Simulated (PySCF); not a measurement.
# Computed structure and properties of [Ra(amd)]+

System: [Ra(amd)]+ (singlet); start: template (C2v). Method: PySCF 2.14.0, RKS BP86, Ra CRENBL with ECP78, N def2-SVP, C def2-SVP, H def2-SVP; non-relativistic Hamiltonian with scalar-relativistic core potentials where named; density fitting; no spin-orbit coupling.

Input of the relaxation:

```python
mol = gto.M(atom='''
Ra     0.00000     0.00000    -0.46580
N      1.13500    -0.00000     2.19200
N     -1.13500     0.00000     2.19200
C      0.00000     0.00000     2.87200
H      0.00000     0.00000     3.97200
H      2.02000    -0.00000     2.69200
H     -2.02000     0.00000     2.69200''',
    basis={'Ra': 'CRENBL', 'N': 'def2-SVP', 'C': 'def2-SVP', 'H': 'def2-SVP'},
    ecp={'Ra': 'CRENBL'},
    charge=1, spin=0)
mf = dft.RKS(mol, xc='B88,P86')
mf.grids.atom_grid = (50, 194)
mf = mf.density_fit()  # fitting sets: Ra AutoAux, N def2-universal-JKFIT, C def2-universal-JKFIT, H def2-universal-JKFIT
mf.conv_tol = 1e-08; mf.max_cycle = 55
mf.kernel(dm0)  # dm0: converged density of the start geometry
# quasi-Newton relaxation in Cartesian coordinates to a largest gradient under 0.00045 Eh/bohr, steps kept in the point group
```

Run from Python with OMP_NUM_THREADS=2; the lines above give its settings. Where DIIS fails, smearing, a level shift and second-order steps follow.
It took 32 s on 2 threads of Intel(R) Xeon(R) Platinum 8488C (Sapphire Rapids) (shared host), from the converged density of the start.

Course of the relaxation:

```tsv
step	energy above end (eV)	largest force component within the symmetry (eV/Å)
0	0.5076	2.335
1	0.3007	2.006
2	0.0361	0.873
3	0.0058	0.333
4	0.0001	0.046
5	0.0001	0.017
6	0.0000	0.006
```

Relaxed geometry (C2v):

```xyz
7

Ra    0.0000    0.0000   -0.2180
N     1.1593    0.0000    2.1136
N    -1.1593    0.0000    2.1136
C     0.0000    0.0000    2.7862
H     0.0000    0.0000    3.9018
H     1.9828    0.0000    2.7245
H    -1.9828    0.0000    2.7245
```

```tsv
contact	Å
Ra1–N2 (amd)	2.604
```

On the finer grid (75, 302):

```yaml
HOMO: -8.87 eV
LUMO: -5.89 eV
Dipole_about_the_centre_of_mass: 2.79 D
Set_of_Mulliken_populations_of_Ra1_outside_the_core_potential: s 2.19, p 6.03, d 0.43
D3_BJ_dispersion_energy_not_in_the_energies: -0.245 eV
```

```csv
atom,Mulliken (e),Löwdin (e),spin (e)
Ra1,1.35,1.24,0.00
N2,-0.41,-0.27,0.00
N3,-0.41,-0.27,0.00
C4,0.08,0.08,0.00
H5,0.08,0.04,0.00
H6,0.16,0.09,0.00
H7,0.16,0.09,0.00
```

No frequency check is given for this geometry.

Taking off one amd (charge -1, singlet; the rest: singlet) in vacuum, both parts rigid, costs 13.61 eV; the small basis without counterpoise inflates it. Most of it is the attraction of opposite charges; other ways to part are cheaper, and one spin state was tried for the rest.

Rigid scan of amd along the line from its metal:

(distance to the donors' midpoint (Å), energy (eV)): (2.03, 0.712), (2.13, 0.286), (2.23, 0.065), (2.33, 0.000), (2.43, 0.053), (2.53, 0.193), (2.73, 0.636), (3.03, 1.483)

One start shape was tried, so this needn't be the lowest isomer.
